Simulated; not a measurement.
Molecular dynamics of BClFH$_{4}$N

input.yaml

```yaml
crystal:
  periodic: [false, false, false]
  atoms:
    - { symbol: B, position_ang: [0.043309, -0.437547, -0.054152] }
    - { symbol: Cl, position_ang: [-0.306232, 0.371133, 2.262955] }
    - { symbol: H, position_ang: [1.033764, 0.177665, -0.341763] }
    - { symbol: F, position_ang: [-1.116374, -0.20368, -0.646895] }
    - { symbol: "N", position_ang: [0.153848, -1.760532, 0.646813] }
    - { symbol: H, position_ang: [-0.596676, -2.422758, 0.457279] }
    - { symbol: H, position_ang: [1.065089, -2.211785, 0.633047] }
    - { symbol: H, position_ang: [-0.057428, -1.041298, 1.732216] }
basis:
  gaussian: { orbitals: def2-SVP }
hamiltonian:
  xc: pbe0
  dispersion: d4
md:
  timestep: 0.5
  n_steps: 200
  ensemble: nve
  temperature: 100.0
  initial_velocities: maxwell_boltzmann
  seed: 11682
```

Command:

```bash
$ dft run input.yaml --threads 1 --pin off --max-ram 2048MiB --backend cpu --events-out ev --progress --plain --runs-dir out
```

It starts at the highest image of a converged band, a first-order saddle point between two minima.

Output, in part (step lines, the closing report, with atoms numbered from 0):

```
md step     0: t =     0.00 fs  T =   100.0 K  F+E_penalty+E_count = -17456.35166369 eV  E_kin = 0.077556 eV  conserved = -17456.27410769 eV  (24 SCF iters)
md step     1: t =     0.50 fs  T =    97.7 K  F+E_penalty+E_count = -17456.34983606 eV  E_kin = 0.075772 eV  conserved = -17456.27406368 eV  (24 SCF iters)
md step     2: t =     1.00 fs  T =    91.5 K  F+E_penalty+E_count = -17456.34493561 eV  E_kin = 0.070995 eV  conserved = -17456.27394091 eV  (25 SCF iters)
md step     3: t =     1.50 fs  T =    83.9 K  F+E_penalty+E_count = -17456.33886341 eV  E_kin = 0.065069 eV  conserved = -17456.27379419 eV  (24 SCF iters)
md step     4: t =     2.00 fs  T =    77.6 K  F+E_penalty+E_count = -17456.33386873 eV  E_kin = 0.060170 eV  conserved = -17456.27369894 eV  (23 SCF iters)
md step     5: t =     2.50 fs  T =    74.4 K  F+E_penalty+E_count = -17456.33140667 eV  E_kin = 0.057702 eV  conserved = -17456.27370488 eV  (23 SCF iters)
md step     6: t =     3.00 fs  T =    74.3 K  F+E_penalty+E_count = -17456.33139143 eV  E_kin = 0.057589 eV  conserved = -17456.27380211 eV  (24 SCF iters)
md step     7: t =     3.50 fs  T =    75.3 K  F+E_penalty+E_count = -17456.33234302 eV  E_kin = 0.058414 eV  conserved = -17456.27392854 eV  (24 SCF iters)
[... lines left out ...]
Total energy: -17456.68259797 eV, -641.5212529109 hartree
Atom 0 at     0.142911    -0.991103    -0.846406 Å, force     0.049075    -0.343099     0.781140 eV/Å
Atom 1 at    -0.422066     0.791590     2.879632 Å, force     0.010971     0.118169     0.162633 eV/Å
Atom 2 at     1.014409    -0.461869    -1.488956 Å, force     0.095014    -0.233454    -0.074490 eV/Å
Atom 3 at    -1.009056    -0.343611    -0.688446 Å, force    -0.430406     0.397263    -0.195148 eV/Å
Atom 4 at     0.249972    -2.183117    -0.108260 Å, force    -0.770524     0.194024    -0.179689 eV/Å
Atom 5 at    -0.599976    -2.574180     0.332677 Å, force     0.851550     0.258687    -0.317781 eV/Å
Atom 6 at     1.039884    -2.800781    -0.157517 Å, force     0.209307    -0.235798     0.054460 eV/Å
Atom 7 at    -0.362399    -0.002263     1.878673 Å, force    -0.014988    -0.155792    -0.231126 eV/Å
Dipole moment:     0.183953    -0.660370    -0.165410 e Å
```

The steps, from the saved trajectory:

```tsv
time (fs)	T (K)	potential energy less start (eV)	conserved less start (meV/atom)
0	100	0.000	0.00
3	74	0.020	0.04
6	52	0.038	0.05
9	70	0.024	0.01
12	74	0.020	0.04
15	91	0.007	0.04
18	130	-0.023	0.01
21	147	-0.036	0.05
24	188	-0.068	0.04
27	262	-0.125	0.01
30	329	-0.177	0.05
33	410	-0.240	0.03
36	474	-0.290	0.02
39	525	-0.329	0.04
42	563	-0.359	0.03
45	590	-0.380	0.01
48	588	-0.378	0.04
51	608	-0.394	0.02
54	613	-0.398	0.02
57	614	-0.398	0.04
60	622	-0.405	0.03
63	630	-0.411	0.02
66	625	-0.407	0.03
69	624	-0.407	0.03
72	631	-0.412	0.02
75	621	-0.404	0.03
78	601	-0.388	0.02
81	571	-0.365	0.04
84	567	-0.362	0.02
87	546	-0.346	0.04
90	548	-0.347	0.03
93	542	-0.343	0.02
96	533	-0.335	0.03
99	522	-0.327	0.04
```

All steps were run. The conserved energy stayed within 0.057 meV per atom of its start (net change 0.038 meV per atom), so the integration is sound. The kinetic energy rose, since the run started high on the potential surface and went downhill. It ends in pieces (BFH3N + ClH), so much of that is their flight and rotation, not heat. A run of 0.1 ps of so small a system gives no equilibrium averages. The orbitals stay closed-shell, which can raise the energy where a bond breaks towards radicals; this wasn't checked here.

Between its relaxed ends the band would form Cl2–H8 and break B1–Cl2, N5–H8. These pairs go: Cl2–H8 1.53 → 1.28 Å, B1–Cl2 2.48 → 4.17 Å, N5–H8 1.32 → 3.01 Å. In the last frame they stand as after the step (other bonds may differ from the relaxed reactants and products). It ends as BFH3N + ClH. Pairs count as bonded within 1.25 times the sum of covalent radii (0.12 Å more for H–H).

Last frame:

```xyz
8
Properties=species:S:1:pos:R:3
B 0.143 -0.991 -0.846
Cl -0.422 0.792 2.880
H 1.014 -0.462 -1.489
F -1.009 -0.344 -0.688
N 0.250 -2.183 -0.108
H -0.600 -2.574 0.333
H 1.040 -2.801 -0.158
H -0.362 -0.002 1.879
```

Run time: 7.3 min on 1 thread of Arm Neoverse V2, with other jobs on the host, peak memory 0.15 GiB.
